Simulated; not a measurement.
trans-PtH2(PMe2H)2 (C4H16P2Pt) was relaxed with PBE0-D4 (def2-SVP) in these states: neutral singlet, neutral triplet. The geometries follow in no particular order.

In the def2 sets Pt takes a core potential; there is no spin–orbit coupling.

A:

```csv
atom,x (Å),y (Å),z (Å)
Pt1,-0.0359,0.0079,0.0072
H2,-0.3330,-1.3448,-0.8998
P3,-0.0120,-1.3893,1.7906
C4,-1.5700,-2.3022,2.0818
C5,1.2607,-2.7014,1.7286
H6,0.2253,-0.8525,3.0846
H7,-2.3849,-1.5828,2.2441
H8,-1.4922,-2.9727,2.9507
H9,-1.8000,-2.8831,1.1771
H10,1.0993,-3.2914,0.8151
H11,2.2550,-2.2370,1.6662
H12,1.2145,-3.3548,2.6127
H13,0.2601,1.3601,0.9146
P14,-0.0406,1.3990,-1.7810
C15,-1.2096,2.8023,-1.6868
C16,1.5698,2.1921,-2.1330
H17,-0.3628,0.8736,-3.0612
H18,-2.2323,2.4136,-1.5817
H19,-1.1493,3.4430,-2.5794
H20,-0.9704,3.3857,-0.7862
H21,1.8757,2.7573,-1.2410
H22,2.3220,1.4130,-2.3211
H23,1.5105,2.8643,-3.0020
```

B:

```xyz
23

Pt   -0.178    0.131   -0.082
H    -0.128   -1.213    0.860
P    -0.299    1.527    1.745
C    -1.685    1.245    2.911
C     1.178    1.451    2.821
H    -0.403    2.934    1.547
H    -2.637    1.428    2.392
H    -1.616    1.894    3.797
H    -1.661    0.190    3.220
H     1.312    0.407    3.145
H     2.060    1.736    2.230
H     1.085    2.107    3.699
H     1.450    0.243   -0.254
P    -0.409   -1.007   -2.070
C     0.241   -0.184   -3.573
C     0.430   -2.633   -2.083
H    -1.709   -1.383   -2.517
H    -0.321    0.745   -3.749
H     0.171   -0.832   -4.460
H     1.292    0.081   -3.389
H     1.494   -2.469   -1.857
H     0.006   -3.255   -1.283
H     0.326   -3.144   -3.052
```

**Question.** Judge from the bond lengths which geometry belongs to which state (an estimate).

**Answer.** A is the neutral singlet (Pt1–P3 2.266 Å, Pt1–P14 2.266 Å, Pt1–H2 1.656 Å); B is the neutral triplet (Pt1–P3 2.302 Å, Pt1–P14 2.302 Å, Pt1–H2 1.641 Å).

At PBE0-D4/def2-TZVP a singlet lies 1.93 eV below the neutral triplet. The name describes the singlet; other states may take another shape.

Of two timed runs behind this (PBE0-D4/def2-SVP relaxation; inputs of 23 atoms), the shorter needed 49 s of wall time and the longer 10 min, on 4 threads of Arm Neoverse N1. Launch command: `dft run in.yaml --threads 4 --pin off --events-out ev --progress --plain --max-ram 8704MiB`. The hosts were shared with other jobs. The program was a development build.
